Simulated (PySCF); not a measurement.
## Computed vibrations of Ce(CN)3

Ce(CN)3 (singlet in the valence; each metal's 4f electrons, 1 of them, lie in its core potential, out of spins and levels). PySCF 2.14.0, RKS PBE0, Ce lcecp-1-SVP with ECP47, C def2-SVP, N def2-SVP; non-relativistic Hamiltonian with scalar-relativistic core potentials where named; density fitting; no spin-orbit coupling. Central differences of gradients.

```xyz
7

Ce    0.0000    0.0000    0.0000
C     2.4613    0.0000    0.0000
N     3.6283    0.0000    0.0000
C    -1.2306    2.1315    0.0000
N    -1.8142    3.1422    0.0000
C    -1.2306   -2.1315    0.0000
N    -1.8142   -3.1422    0.0000
```

Run from Python with OMP_NUM_THREADS=2. Where DIIS fails, smearing, a level shift and second-order steps follow.
It took 47 s on 2 threads of Arm Neoverse V1, with other jobs on the host.

Question: What are the harmonic wavenumbers and infrared intensities?

Answer: Modes are labelled in D3h; negative numbers are unstable modes, those under 60 cm⁻¹ near the noise; a finer grid moves soft modes by up to 10 cm⁻¹.
```tsv
cm⁻¹	km/mol	symmetry
-32	–	a2''
47	9.4	e'
47	9.4	e'
92	4.8	a2''
114	0.0	e''
114	0.0	e''
133	0.0	a2'
217	0.1	e'
217	0.1	e'
328	0.0	a1'
357	159.1	e'
357	159.1	e'
2276	128.6	e'
2276	128.6	e'
2278	0.0	a1'
```

Question: Is this a minimum?

Answer: Probably not: 1 unstable, though so soft as to be near the noise; the lowest moves the atoms so:
```
Ce   0.00  0.00  0.22
C    0.00  0.00 -0.39
N    0.00  0.00 -0.40
C    0.00  0.00 -0.39
N    0.00  0.00 -0.40
C    0.00  0.00 -0.39
N    0.00  0.00 -0.40
```

An lcecp potential fixes the number of 4f electrons, so in runs with it no electron can move into or out of that shell.
